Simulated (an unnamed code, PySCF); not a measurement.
Gas-phase reaction R1 → P1 + P2, each structure at its B3LYP-D3(BJ)/def2-SVP stationary point, reached from a drawn start (curvature not checked).
R1, H7NO4Si (SMILES N.O[Si](O)(O)O) (charge 0, multiplicity 1, Z-matrix in Å and degrees):
```
Si
O 1 1.6303
H 2 0.9977 1 114.21
O 1 1.6577 2 117.52 3 -91.63
H 4 0.9642 1 114.96 2 -83.36
O 1 1.6579 2 108.47 3 148.54
H 6 0.9646 1 113.84 2 -26.23
O 1 1.6727 2 107.08 3 24.83
H 8 0.9651 1 113.83 2 -162.05
N 3 1.7628 2 160.58 1 -17.89
H 10 1.0204 3 119.95 2 -112.48
H 10 1.0206 11 107.25 3 140.80
H 10 1.0250 11 107.84 12 115.64
```
P1, H4O4Si (SMILES O[Si](O)(O)O) (charge 0, multiplicity 1, Z-matrix in Å and degrees):
```
Si
O 1 1.6522
H 2 0.9644 1 115.44
O 1 1.6522 2 106.28 3 33.64
H 4 0.9644 1 115.44 2 -157.84
O 1 1.6522 2 106.28 3 157.84
H 6 0.9644 1 115.44 2 -33.64
O 1 1.6522 2 116.06 3 -84.26
H 8 0.9645 1 115.44 2 -84.26
```
P2: NH3 (SMILES N), charge 0, multiplicity 1.

P less R. No zero-point or thermal terms. One arrangement of each flexible species, with no search for the lowest. No counterpoise correction.

Cores are frozen in the correlated methods. CBS: X⁻³ extrapolation of the correlation energy, Hartree–Fock from the larger set.

Programs: the unnamed code with Gaussian orbitals; PySCF for the D3/D4 terms. Each number belongs to the level named beside it.

PBE/def2-TZVPPD gives 9.67 kcal/mol for the reaction energy.

Problem. Where do these levels fall relative to PBE: PBE-D3(BJ)/def2-TZVPPD, r2SCAN/def2-TZVPPD, PBE0/def2-TZVPPD, wB97M-V/def2-TZVPPD, MP2/CBS(aug-cc-pV(T+d)Z, aug-cc-pV(Q+d)Z), MP2/CBS(aug-cc-pV(T+d)Z, aug-cc-pV(Q+d)Z) + ΔCCSD(T)/aug-cc-pV(D+d)Z.

Solution. PBE-D3(BJ)/def2-TZVPPD 1.45; r2SCAN/def2-TZVPPD 0.16; PBE0/def2-TZVPPD -0.51; wB97M-V/def2-TZVPPD -0.19; MP2/CBS(aug-cc-pV(T+d)Z, aug-cc-pV(Q+d)Z) 0.13; MP2/CBS(aug-cc-pV(T+d)Z, aug-cc-pV(Q+d)Z) + ΔCCSD(T)/aug-cc-pV(D+d)Z -0.18 kcal/mol. 3 of 6 lie above PBE; the widest gap is to PBE-D3(BJ)/def2-TZVPPD.
